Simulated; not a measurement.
Reactions of `[SiH3]OC[TeH]`.

Program: an electronic-structure code. Geometries: PBE0-D4/def2-TZVP. ΔE: electronic, gas phase. CCSD(T)/CBS adds triple-zeta CCSD(T) − MP2 to the extrapolated MP2 energy (def2 sets, frozen cores). This one scheme is used for every species. Functionals use def2-TZVPP. B3LYP here is the variant with VWN-RPA as its local correlation; programs differ in this. Elements past krypton have def2 core potentials. For I, Te outer-core shells are correlated without core-valence functions, which leaves a few kJ/mol of doubt a bond. Each species was taken in one conformer, which may not be the lowest.

| reaction | CCSD(T)/CBS(def2) (kcal/mol) |
| --- | --- |
| `[SiH3]OC[TeH]` + CH₃SH → `SC[TeH]` + `CO[SiH3]` | ? |
| `[SiH3]OC[TeH]` + `CC(=N)Cl` → `C/C(Cl)=N\[SiH3]` + `OC[TeH]` | 13.1 |
| `[SiH3]OC[TeH]` + `C[O][Al]([OH])[F]` → `C[O][Al]([F])[O][SiH3]` + `OC[TeH]` | -5.2 |
| `[SiH3]OC[TeH]` + HI → `[TeH]CI` + `O[SiH3]` | ? |
| `[SiH3]OC[TeH]` + `CC[SiH3]` → `CC[SiH2][TeH]` + `CO[SiH3]` | ? |
| `[SiH3]OC[TeH]` + `NCBF` → `NCB[TeH]` + `FCO[SiH3]` | 21.4 |
| `[SiH3]OC[TeH]` + `F[SiH3]` → `F[SiH2][TeH]` + `CO[SiH3]` | -22.2 |
| `[SiH3]OC[TeH]` + `C1=NC1` → `[TeH]C1=NC1` + `CO[SiH3]` | -5.1 |
| `[SiH3]OC[TeH]` + `CCl` → `[SiH3]OCCCl` + H₂Te | -2.0 |

**Question.** Fill in the missing values. (An estimate is asked.)

**Answer.** Computed: `[SiH3]OC[TeH]` + CH₃SH → `SC[TeH]` + `CO[SiH3]`: +1.0 kcal/mol; `[SiH3]OC[TeH]` + HI → `[TeH]CI` + `O[SiH3]`: -10.8 kcal/mol; `[SiH3]OC[TeH]` + `CC[SiH3]` → `CC[SiH2][TeH]` + `CO[SiH3]`: -23.7 kcal/mol.

Largest T1 diagnostic: 0.013, for `NCB[TeH]`.

Wall-clock times of runs on species here (2 to 12 atoms): PBE0-D4/def2-TZVPP single point (24 runs), 0.25 to 4.1 s each on 2 to 4 threads, plus one NVIDIA H100 GPU for one of the runs; PBE0-D4/def2-TZVP vibrational analysis (19 runs), 1.5 s to 4 min each on 2 to 4 threads. They ran on various AMD EPYC, Arm Neoverse and Intel Xeon processors (where recorded). Some hosts and some GPUs were shared with other jobs. The program was a development build.
